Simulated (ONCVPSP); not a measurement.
## Ni ONCV: all-electron and pseudo phase curves

```json
{
  "Element": "Ni (Z = 28)",
  "Generator": "ONCVPSP 4.0.1",
  "Type": "optimised norm-conserving Vanderbilt (ONCV)",
  "Functional": "PBE",
  "Relativity": "non-relativistic",
  "Frozen core": "[Ar]",
  "Valence charge": "10",
  "Reference configuration": "3d8 4s2",
  "Partial waves": "4s: rc 1.95 bohr, ncon 5, nbas 9, qcut 3.2 1/bohr, 1 projector; p scattering state at 0.14 Ha: rc 2.10 bohr, ncon 3, nbas 6, qcut 4.5 1/bohr, 3 projectors, debl 2.6 Ha; 3d: rc 1.50 bohr, ncon 4, nbas 9, qcut 11.2 1/bohr, 2 projectors, debl 2.1 Ha",
  "Local potential": "polynomial inside 1.30 bohr (lpopt 5, dvloc0 0 Ha)",
  "Core correction": "Teter function, fcfact 5.5, rcfact 1.7"
}
```

The phase is arctan(r·R′/R) of the radial function R(r), unwrapped; energies in Ha, scanned from -2 to 5 Ha. A pole is an energy at which the radial function vanishes at the test radius. The pseudo phase is shifted by a multiple of π to meet the all-electron one at the reference energy, and phase errors are pseudo minus all-electron; the curves can meet again beyond the range given. Levels narrower than the energy grid can be missing from the lists of poles.

Q: For each channel, where are the poles, and over which energies does the pseudopotential scatter like the atom?

A:

```csv
channel,radius (bohr),reference energy (Ha),"poles, all-electron","poles, pseudo",unbroken range about the reference energy with phases within 0.05 rad,phase error 1 Ha above the reference energy (rad)
s,1.98,-0.20,2.12,"-1.06, 2.03",-0.8 to 3.0,+0.000
p,2.13,0.14,2.19,2.19,the whole range,-0.001
d,1.52,-0.34,0.14,0.14,the whole range,+0.000
```

Note: ghosts flagged at negative energy: s at -29.3 eV; GHOST(+) flagged for p at 194.9 eV. A true bound ghost makes a file unfit for plane-wave use.

Phases in the d channel:

| E (Ha) | all-electron | pseudo |
| --- | --- | --- |
| -1.98 | 1.061 | 1.062 |
| -1.80 | 1.013 | 1.014 |
| -1.62 | 0.950 | 0.951 |
| -1.44 | 0.863 | 0.863 |
| -1.26 | 0.735 | 0.735 |
| -1.08 | 0.532 | 0.532 |
| -0.90 | 0.197 | 0.198 |
| -0.72 | -0.298 | -0.298 |
| -0.54 | -0.799 | -0.799 |
| -0.36 | -1.142 | -1.142 |
| -0.18 | -1.353 | -1.353 |
| 0.00 | -1.492 | -1.492 |
| 0.18 | -1.592 | -1.592 |
| 0.36 | -1.671 | -1.671 |
| 0.54 | -1.739 | -1.739 |
| 0.72 | -1.802 | -1.802 |
| 0.90 | -1.863 | -1.863 |
| 1.08 | -1.927 | -1.927 |
| 1.26 | -1.998 | -1.998 |
| 1.44 | -2.080 | -2.080 |
| 1.62 | -2.177 | -2.177 |
| 1.80 | -2.299 | -2.299 |
| 1.98 | -2.454 | -2.453 |
| 2.16 | -2.651 | -2.651 |
| 2.34 | -2.895 | -2.894 |
| 2.52 | -3.171 | -3.169 |
| 2.70 | -3.444 | -3.442 |
| 2.88 | -3.683 | -3.680 |
| 3.06 | -3.874 | -3.871 |
| 3.24 | -4.021 | -4.018 |
| 3.42 | -4.134 | -4.131 |
| 3.60 | -4.222 | -4.219 |
| 3.78 | -4.292 | -4.289 |
| 3.96 | -4.349 | -4.345 |
| 4.14 | -4.395 | -4.392 |
| 4.32 | -4.435 | -4.431 |
| 4.50 | -4.468 | -4.465 |
| 4.68 | -4.497 | -4.493 |
| 4.86 | -4.523 | -4.519 |

Timing: the ONCVPSP run behind this took 2.8 s on one thread (processor not recorded).
